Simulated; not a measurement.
Gas-phase electronic energies from the program, PBE0-D4/def2-TZVP geometries. CCSD(T)/CBS is the MP2 limit (def2-TZVPP, def2-QZVPP) plus CCSD(T) − MP2 in def2-TZVPP, frozen cores. DFT in def2-TZVPP. B3LYP here is the variant with VWN-RPA as its local correlation; programs differ in this. HSE06 is defined as in plane-wave codes. Each species was taken in one conformer, which may not be the lowest.

`B[SiH](C)Cl` + `CNB[SiH3]` → `B[SiH](C)[SiH3]` + `CNBCl`  (redistribution)

| level | ΔE (kJ/mol) | difference from CCSD(T)/CBS |
| --- | --- | --- |
| BLYP-D4 | -12.2 | -3.7 |
| PBE | -18.5 | -10.0 |
| PBE0 | -16.3 | -7.8 |
| B3LYP | -10.0 | -1.5 |
| r2SCANh | -15.1 | -6.6 |
| HSE06 | -16.5 | -8.0 |
| RPA@PBE/def2-TZVPP | -9.7 | -1.2 |
| HF/def2-TZVPP | -2.7 | 5.8 |
| SCS-MP2/def2-TZVPP | -7.3 | 1.2 |
| HF/def2-QZVPP | -1.9 | 6.6 |
| CCSD(T)/CBS | -8.5 | 0 |

Largest T1 diagnostic among the species: 0.014.

Leaving LDA and LC-ωPBE aside and taking each functional with its dispersion term where it has one, the values, not all of them listed here, spread over 11.1 kJ/mol, from PBE-D4 to ωB97M-V. At CCSD(T), def2-SVP lies −14.9 kJ/mol from the extrapolated value and def2-TZVPP −3.0 kJ/mol.

CCSD(T)/CBS has its own doubt, a few kJ/mol and more with outer-core shells, so smaller differences from it don't rank the levels.

Wall times of runs on species here (9 to 13 atoms): BLYP-D4/def2-TZVPP single point (4 runs), 2.4 to 3.4 s each; CCSD(T)/def2-SVP single point (4 runs), 3.1 to 5.5 s each; MP2/def2-QZVPP single point (4 runs), 25 to 46 s each; PBE0-D4/def2-TZVP vibrational analysis (4 runs), 2 to 3.5 min each. They ran on 2 to 4 threads of Arm Neoverse V1 or Arm Neoverse V2 (where recorded). Some hosts were shared, and the program was a development build.
